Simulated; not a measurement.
Cr3+, configuration [Ar] 3d3 (the NIST ground configuration).

Method: Dirac Kohn-Sham, PBE, spin-unpolarised, spherical densities, finite nucleus; open shells fill j = l - 1/2 first; Fermi nuclear charge, rms radius 3.6452 fm; computed with a radial shooting solver on a logarithmic mesh with Libxc functionals.

Energy parts (eV):
| part | energy |
|---|---|
| total | -28533.158 |
| kinetic | 28871.199 |
| electron-nucleus | -67322.794 |
| Hartree | 11212.886 |
| exchange-correlation | -1294.449 |

Orbitals (lengths in bohr, moments of r in powers of bohr; <r^-3> diverges for s and p1/2; r(90%) holds 90 % of the orbital's charge):
orbital  occ.  eigenvalue (eV)  <r^-3>  r(90%)     <r^2>
1s1/2       2        -5919.346       -   0.113  0.005432
2s1/2       2        -707.3790       -   0.455    0.1015
2p1/2       2        -606.6349       -   0.424   0.08200
2p3/2       4        -597.9921   354.3   0.428   0.08369
3s1/2       2        -112.6604       -    1.33    0.9076
3p1/2       2         -84.4126       -    1.43     1.021
3p3/2       4         -83.3430   44.14    1.44     1.038
3d3/2       3         -39.1569   3.986    1.85     1.529
3d5/2       0         -39.0468   3.933    1.85     1.537
4s1/2       0         -28.9801       -    3.50     6.598
4p1/2       0         -22.7367       -    3.98     8.483
4p3/2       0         -22.5984   5.740    4.01     8.577

The highest occupied level is 3d3/2 at -39.157 eV. Summed over all electrons, <r^2> = 13.31 bohr^2, which gives a Langevin (diamagnetic) susceptibility term of -10.5 x 10^-6 cm^3/mol. For comparison, the ionisation energy in NIST's Atomic Spectra Database is 49.16 eV (semi-empirical). In exact Kohn-Sham theory the highest level is minus the ionisation energy, but local and semilocal functionals leave it too shallow, through self-interaction and a potential that decays too fast; potentials with the right tail come closer. The density falls to 0.001 e/bohr^3 at r = 2.79 bohr.

Beside tabulated values, note that spin-unpolarised runs miss the spin-polarisation part of the exchange energy of open shells.

The run behind this took 0.11 s of wall time on one thread (processor not recorded).
